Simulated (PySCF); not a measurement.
Ag2, singlet, at a GFN2-xTB geometry (such geometries of metal compounds can be far from the true shape) (core potentials on Ag).

The PySCF input:
```python
from pyscf import gto, scf

mol = gto.Mole()
mol.atom = '''
    Ag   -0.000000   -0.000000   -1.296451
    Ag    0.000000    0.000000    1.296451
'''
mol.basis = 'def2-svp'
mol.ecp = {'Ag': 'def2-svp'}
mol.charge = 0
mol.spin = 0
mol.verbose = 4
mol.build()

mf = scf.RHF(mol)
mf.kernel()
```

Q: What does this run give for the nuclear repulsion energy, HOMO-LUMO gap, number of basis functions, dipole moment, Mulliken (on the basis functions themselves) charges in atom order, total energy?

A: 
```
Item                                                                             Value
------------------------------------------------------------------  ------------------
nuclear repulsion energy                                                    73.6754 Eh
HOMO-LUMO gap                                                                  6.44 eV
number of basis functions                                                           62
dipole moment                                                                   0.00 D
Mulliken (on the basis functions themselves) charges in atom order  Ag1 0.00, Ag2 0.00
total energy                                                              -292.1821 Eh
```
